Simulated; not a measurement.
Input (CAM-B3LYP/def2-TZVPD):

Input:
```yaml
crystal:
  periodic: [false, false, false]
  atoms:
    - {symbol: Ge, position_ang: [-0.01426658, -0.01909977, 0.97225137]}
    - {symbol: I, position_ang: [1.17561757, -1.89115665, -0.31358715]}
    - {symbol: I, position_ang: [-1.16700379, 1.90268858, -0.27343255]}
basis:
  gaussian:
    orbitals: def2-TZVPD
hamiltonian:
  xc: {name: CAM-B3LYP}
total_charge: 1
magnetization: {spin_polarized: true, initial_magnetization: 1}
```

Output:

```
Functional definition: CAM-B3LYP
integrals: 0.14 GiB planned
1300 factors; their error is unknown
integrals: 0.17 GiB planned
325 factors; integrals over basis functions are off by at most 3.7e-4 eV
mean field: 1.85 GiB planned
mean field evaluation 1: about -72714.2524 eV, gradient 1.9e1 eV
mean field evaluation 2: about -72712.2784 eV, gradient 3.0e1 eV
mean field evaluation 4: about -72716.2608 eV, gradient 9.0e-1 eV
mean field evaluation 8: about -72716.2738 eV, gradient 4.8e-2 eV
mean field evaluation 16: about -72716.8035 eV, gradient 1.4e-3 eV
mean field -72716.80354314 eV, -2672.2932409908 hartree, gradient 2.3e-5 eV, S^2 0.768526; 2 other end points of the search recorded, 0 dependent functions left out
reference -72716.80365329 eV, -2672.2932450384 hartree; 41, 40 occupied and 131, 132 virtual orbitals, 1300 factors
Total energy: -72716.80365329 eV, -2672.2932450384 hartree
```

This state (charge 1, doublet) is run at the relaxed geometry of the species with charge 0 and multiplicity 3.
